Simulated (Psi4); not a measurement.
Here is a job for Psi4.
```
memory 2 GB

molecule mol {
1 1
  C    -0.019277    0.751129    0.000910
  O    -0.019451   -0.710029    0.073094
  H    -1.053935    1.084796    0.062118
  H     0.899563   -1.056043    0.066199
  H     0.525466    1.124354    0.866679
  H     0.439888    1.112447   -0.918223
  H    -0.539715   -1.092092   -0.666982
}

set basis def2-svp
set reference rhf

energy('cepa(1)')
print_variables()
```

Problem. Predict the number of basis functions from CEPA(1)/def2-SVP run with Psi4.

Solution. 53

Problem. Estimate the MP2 correlation energy that CEPA(1)/def2-SVP returns for this input.

Solution. -0.3423 Eh

Problem. Estimate the total energy that CEPA(1)/def2-SVP returns for this input.

Solution. -115.629701 Ha

Problem. What nuclear repulsion energy does CEPA(1)/def2-SVP give?

Solution. 46.4113 Eh
